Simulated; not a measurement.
Isolated molecules relaxed with PBE0-D4/def2-TZVP; ΔE leaves out vibrations. CCSD(T)/CBS adds triple-zeta CCSD(T) − MP2 to the extrapolated MP2 energy (def2 sets, frozen cores). Functionals use def2-TZVPP. For Ge outer-core shells are correlated without core-valence functions, which leaves a few kJ/mol of doubt a bond. Scalar relativity is left out up to krypton. One conformer a species, not always the lowest.

`CCC(C)(C)S` + `[SH][GeH]` → `C[S][GeH]` + `CCC(C)S`  (substitution at a C–C bond)

`CCC(C)(C)S`:

Z-matrix (Å, degrees):
```
C
C 1 1.517
H 1 1.092 2 110.3
H 1 1.092 2 112.2 3 -119.5
H 1 1.092 2 111.3 3 119.0
C 2 1.532 1 116.5 3 179.0
H 2 1.094 1 109.3 3 -58.3
H 2 1.098 1 109.2 3 57.8
C 6 1.521 2 111.9 1 -60.4
C 6 1.524 2 108.9 1 178.0
S 6 1.837 2 111.3 1 63.2
H 9 1.091 6 112.0 2 62.5
H 9 1.091 6 110.6 2 -177.2
H 9 1.095 6 109.9 2 -57.5
H 10 1.092 6 111.2 2 179.8
H 10 1.094 6 109.5 2 60.1
H 10 1.093 6 111.3 2 -59.2
H 11 1.342 6 97.4 2 -72.1
```

`[SH][GeH]`:

```xyz
4

S    -1.070   -0.582   -0.459
Ge   -0.170    1.322    0.260
H    -0.016   -1.404   -0.336
H     1.256    0.665    0.534
```

`C[S][GeH]`:

Cartesian coordinates in Å:
```
C -0.831 0.193 0.738
S 0.899 0.348 0.222
Ge 0.957 -0.690 -1.705
H -1.410 -0.361 -0.001
H -1.256 1.190 0.858
H -0.871 -0.327 1.694
H 2.511 -0.353 -1.807
```

`CCC(C)S`:

Z-matrix (Å, degrees):
```
C
C 1 1.517
H 1 1.094 2 111.3
H 1 1.092 2 110.9 3 119.8
H 1 1.092 2 111.4 3 -120.7
C 2 1.522 1 114.9 3 54.7
H 2 1.097 1 109.3 3 -65.7
H 2 1.095 1 110.0 3 177.7
S 6 1.826 2 113.3 1 63.6
C 6 1.519 2 111.5 1 -176.3
H 6 1.094 2 109.4 1 -55.5
H 9 1.341 6 97.7 2 -66.9
H 10 1.091 6 111.5 2 177.3
H 10 1.094 6 110.8 2 -62.2
H 10 1.093 6 110.0 2 57.0
```

(1) Is it downhill or uphill in electronic energy at CCSD(T)/CBS, and by how much? (Best estimate.)

(2) What do these levels give: PBE-D4, revPBE-D4, r2SCAN0-D4, ωB97X-V, PBE, BLYP, PBE0, CAM-B3LYP, CCSD(T)/def2-SVP, HF/def2-TZVPP, SCS-MP2/def2-TZVPP, CCSD(T)/def2-TZVPP? (An estimate is asked.)

Largest T1 diagnostic among the species: 0.015.

Results:

(1) Computed: Uphill: ΔE = +1.6 kcal/mol.

(2) The calculation gave: PBE-D4 -0.2, revPBE-D4 0.5, r2SCAN0-D4 1.0, ωB97X-V 1.8, PBE -1.4, BLYP -2.3, PBE0 -0.5, CAM-B3LYP 0.4, CCSD(T)/def2-SVP 5.4, HF/def2-TZVPP 0.2, SCS-MP2/def2-TZVPP 2.2, CCSD(T)/def2-TZVPP 2.6 kcal/mol.

In def2-TZVPP, CCSD(T) changes the Hartree–Fock value by +2.4 kcal/mol (the triples alone add +0.0 kcal/mol) and MP2 changes it by +2.5 kcal/mol. From BLYP to BHLYP (50 % exact exchange), in def2-TZVPP and without D4, ΔE moves by +2.3 kcal/mol.

Wall-clock times of runs on species here (4 to 18 atoms): CCSD(T)/def2-SVP single point (4 runs), 1.2 to 6.5 s each on 2 to 4 threads, plus one NVIDIA H100 GPU for one of the runs; PBE-D4/def2-TZVPP single point (4 runs), 1.1 to 4.1 s each on 2 to 4 threads, plus one NVIDIA H100 GPU for one of the runs; wB97X-V/def2-TZVPP single point (4 runs), 3.1 to 9 s each on 2 to 4 threads, plus one NVIDIA H100 GPU for one of the runs; PBE0-D4/def2-TZVP vibrational analysis (3 runs), 21 s to 4.3 min each on 2 to 4 threads. They ran on various AMD EPYC, Arm Neoverse and Intel Xeon processors (where recorded). Some hosts and some GPUs were shared with other jobs. The program was a development build.
